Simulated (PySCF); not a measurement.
Job file and geometry (Å, from GFN2-xTB) of an NMR shielding run on `InChI=1S/C5H6SSe/c1-2-4-3-7-5(4)6/h2,4H,1,3H2/t4-/m1/s1`, GIAO PBE0/pcSseg-1 NMR shielding, non-relativistic, gas phase in PySCF 2.14.0, density-fitted response routines; density fitting, a coarse starting grid and PySCF grid level 2 are the driver's defaults:

```
$ OMP_NUM_THREADS=1 python probes_run.py task.json out

{"job": {"kind": "nmr", "xc": "PBE0", "basis": "pcSseg-1"}, "charge": 0, "multiplicity": 1}
C      2.053421     0.462331     0.212030
C      1.018861    -0.114496    -0.369217
C     -0.408492     0.182682    -0.029152
C     -1.277948    -1.071440     0.182319
Se    -2.477102    -0.640329    -1.332968
C     -1.157467     0.747221    -1.204831
S     -0.907000     2.080465    -2.068407
H      3.064369     0.234683    -0.078357
H      1.933083     1.188631     0.998979
H      1.156056    -0.833618    -1.166412
H     -0.441087     0.873336     0.819412
H     -1.812199    -1.098364     1.130068
H     -0.748882    -2.010616     0.027560
```

Q: Write the output of this run.

A: 
```
coarse grid: 54384 points
cycle   1  E = -2992.8198728833  dE = -8.517e-03  |g| = 7.664e-01  |ddm| = 3.740e+00
cycle   2  E = -2992.7027088722  dE =  1.172e-01  |g| = 8.742e-01  |ddm| = 1.403e+00
cycle   3  E = -2992.8380652611  dE = -1.354e-01  |g| = 3.621e-01  |ddm| = 1.411e+00
cycle   4  E = -2992.8750970257  dE = -3.703e-02  |g| = 9.389e-02  |ddm| = 5.204e-01
cycle   5  E = -2992.8767792453  dE = -1.682e-03  |g| = 3.751e-02  |ddm| = 1.359e-01
cycle   6  E = -2992.8772235615  dE = -4.443e-04  |g| = 7.269e-03  |ddm| = 6.086e-02
cycle   7  E = -2992.8772390939  dE = -1.553e-05  |g| = 2.070e-03  |ddm| = 1.022e-02
cycle   8  E = -2992.8772402935  dE = -1.200e-06  |g| = 6.071e-04  |ddm| = 3.099e-03
final grid: 113096 points
cycle   9  E = -2992.8772052480  dE =  1.004e-07  |g| = 1.010e-03  |ddm| = 2.651e-03
cycle  10  E = -2992.8772046341  dE =  6.139e-07  |g| = 1.824e-03  |ddm| = 2.880e-03
cycle  11  E = -2992.8772055116  dE = -8.776e-07  |g| = 2.071e-04  |ddm| = 1.967e-03
cycle  12  E = -2992.8772055227  dE = -1.108e-08  |g| = 2.738e-05  |ddm| = 2.202e-04
cycle  13  E = -2992.8772055229  dE = -1.824e-10  |g| = 7.624e-06  |ddm| = 3.645e-05
converged SCF energy = -2992.8772055229

GIAO shielding tensors (ppm)
atom      isotropic    diamagn.    paramagn.     s11        s22        s33       span
  0 C       61.421     253.342    -191.921    -48.043     72.281    160.024    208.067
  1 C       40.197     254.027    -213.830    -81.181     54.443    147.329    228.510
  2 C      109.399     243.857    -134.458     88.460    105.887    133.850     45.390
  3 C      155.938     247.089     -91.151    133.788    154.801    179.224     45.435
  4 Se     730.240    2997.134   -2266.894   -266.847   1022.646   1434.921   1701.768
  5 C      -79.846     258.978    -338.823   -252.099    -82.094     94.656    346.755
  6 S     -358.572    1055.750   -1414.322  -1294.745   -352.061    571.090   1865.835
  7 H       26.263      28.731      -2.468     23.356     25.334     30.098      6.742
  8 H       26.321      31.023      -4.701     22.541     25.767     30.655      8.114
  9 H       25.702      30.987      -5.286     22.605     24.777     29.724      7.119
 10 H       27.525      31.179      -3.654     24.742     27.544     30.290      5.548
 11 H       27.891      28.786      -0.895     24.596     26.087     32.990      8.395
 12 H       28.424      29.103      -0.678     25.747     26.661     32.865      7.118
```

Relativistic effects, spin–orbit coupling among them, are left out; they matter for Se and for the light atoms bonded to it.

Size and cost of the density-fitted run: 180 basis functions, 53 s wall time on 1 thread of an Arm Neoverse N1, shared host; peak memory 0.85 GiB.
